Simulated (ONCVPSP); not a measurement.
# chromium ONCV: all-electron and pseudo phase curves

chromium, optimised norm-conserving Vanderbilt (ONCV), made with ONCVPSP 4.0.1 (PBE, scalar-relativistic). Core [Ne], reference 3s2 3p6 3d5.5 4s0.5. Waves: 3s+4s: rc 1.55 bohr, ncon 4, nbas 7, qcut 7.6 1/bohr, 3 projectors, debl 1.1 Ha; 3p: rc 1.00 bohr, ncon 3, nbas 7, qcut 6.5 1/bohr, 2 projectors, debl 3.2 Ha; 3d: rc 2.15 bohr, ncon 4, nbas 8, qcut 7.3 1/bohr, 1 projector. Local part: polynomial inside 0.70 bohr (lpopt 5, dvloc0 0 Ha). Core correction: Teter function, fcfact 4, rcfact 1.35.

The phase is arctan(r·R′/R) of the radial function R(r), unwrapped; energies in Ha, scanned from -4 to 5 Ha. A pole is an energy at which the radial function vanishes at the test radius. The pseudo phase is shifted by a multiple of π to meet the all-electron one at the reference energy, and phase errors are pseudo minus all-electron; the curves can meet again beyond the range given. Levels narrower than the energy grid can be missing from the lists of poles.

```tsv
channel	radius (bohr)	reference energy (Ha)	poles, all-electron	poles, pseudo	unbroken range about the reference energy with phases within 0.05 rad	phase error 1 Ha above the reference energy (rad)
s	1.58	-0.14	-2.29	-2.29	the whole range	+0.000
p	1.01	-1.62	2.52	2.51	the whole range	-0.000
d	2.18	-0.07	0.17, 3.50	0.17, 4.14	below 0.6	+0.186
```

Phases in the d channel:

```tsv
E (Ha)	all-electron	pseudo
-3.98	1.380	1.380
-3.74	1.373	1.373
-3.50	1.366	1.365
-3.26	1.357	1.357
-3.02	1.347	1.347
-2.78	1.336	1.336
-2.54	1.323	1.323
-2.30	1.308	1.308
-2.06	1.289	1.290
-1.82	1.267	1.268
-1.58	1.238	1.239
-1.34	1.200	1.202
-1.10	1.145	1.148
-0.86	1.058	1.063
-0.62	0.888	0.899
-0.38	0.417	0.435
-0.14	-0.846	-0.844
0.10	-1.486	-1.481
0.34	-1.736	-1.715
0.58	-1.927	-1.876
0.82	-2.171	-2.048
1.06	-2.605	-2.297
1.30	-3.330	-2.722
1.54	-3.928	-3.341
1.78	-4.229	-3.855
2.02	-4.389	-4.149
2.26	-4.486	-4.315
2.50	-4.553	-4.419
2.74	-4.603	-4.491
2.98	-4.643	-4.545
3.22	-4.676	-4.587
3.46	-4.707	-4.623
3.70	-4.736	-4.655
3.94	-4.765	-4.686
4.18	-4.796	-4.719
4.42	-4.832	-4.760
4.66	-4.877	-4.823
4.90	-4.938	-4.965
```

Timing: the ONCVPSP run behind this took 3.5 s on one thread (processor not recorded).
